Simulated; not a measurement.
The numbers below are computed, except where a source is named.
All-electron atom: the fermium ion Fm52+ in [Kr] 4d10 4f2.

Level of theory: Dirac Kohn-Sham, BLYP, spin-unpolarised, spherical densities, finite nucleus; open shells fill j = l - 1/2 first; Fermi nuclear charge, rms radius 5.89 fm (estimated from 0.836 A^(1/3) + 0.57 fm) (a radial shooting solver on a logarithmic mesh with Libxc functionals).

Energy parts (eV):
part                       energy
total                  -898212.25
kinetic                1169530.29
electron-nucleus      -2248420.24
Hartree                 193062.50
exchange-correlation    -12384.81

Orbitals (lengths in bohr, moments of r in powers of bohr):
| orbital | occ. | eigenvalue (eV) | <r^2> | <1/r> | <r> | <r^4> |
|---|---|---|---|---|---|---|
| 1s1/2 | 2 | -144710.5 | 0.0002052 | 143.4 | 0.01201 | 1.242e-07 |
| 2s1/2 | 2 | -29984.74 | 0.002976 | 37.03 | 0.04948 | 0.00001607 |
| 2p1/2 | 2 | -29126.74 | 0.002004 | 37.10 | 0.03950 | 8.896e-06 |
| 2p3/2 | 4 | -23277.94 | 0.003158 | 25.12 | 0.05088 | 0.00001965 |
| 3s1/2 | 2 | -9619.856 | 0.01911 | 13.41 | 0.1287 | 0.0005549 |
| 3p1/2 | 2 | -9223.872 | 0.01697 | 13.34 | 0.1201 | 0.0004604 |
| 3p3/2 | 4 | -7826.794 | 0.02274 | 10.17 | 0.1398 | 0.0008037 |
| 3d3/2 | 4 | -7211.016 | 0.01685 | 10.05 | 0.1200 | 0.0004937 |
| 3d5/2 | 6 | -6941.740 | 0.01834 | 9.473 | 0.1256 | 0.0005745 |
| 4s1/2 | 2 | -4182.337 | 0.07957 | 6.114 | 0.2654 | 0.008896 |
| 4p1/2 | 2 | -4000.552 | 0.07738 | 6.030 | 0.2606 | 0.008581 |
| 4p3/2 | 4 | -3562.696 | 0.09667 | 4.940 | 0.2919 | 0.01322 |
| 4d3/2 | 4 | -3282.404 | 0.09005 | 4.807 | 0.2801 | 0.01196 |
| 4d5/2 | 6 | -3198.808 | 0.09526 | 4.605 | 0.2884 | 0.01331 |
| 4f5/2 | 2 | -2860.203 | 0.07723 | 4.418 | 0.2610 | 0.009377 |
| 4f7/2 | 0 | -2834.124 | 0.07928 | 4.343 | 0.2647 | 0.009828 |

The highest occupied level is 4f5/2 at -2860.2 eV. For comparison, the ionisation energy in NIST's Atomic Spectra Database is 2850 eV (theoretical). In exact Kohn-Sham theory the highest level is minus the ionisation energy, but local and semilocal functionals leave it too shallow, through self-interaction and a potential that decays too fast; potentials with the right tail come closer. The electron density at the nucleus is 1.216e+07 e/bohr^3. Summed over all electrons, <r^2> = 2.150 bohr^2, which gives a Langevin (diamagnetic) susceptibility term of -1.7 x 10^-6 cm^3/mol. The density falls to 0.001 e/bohr^3 at r = 0.84 bohr.

Beside tabulated values, note that spin-unpolarised runs miss the spin-polarisation part of the exchange energy of open shells.

Time and hardware: the calculation behind this needed 0.1 s on one thread (processor not recorded).
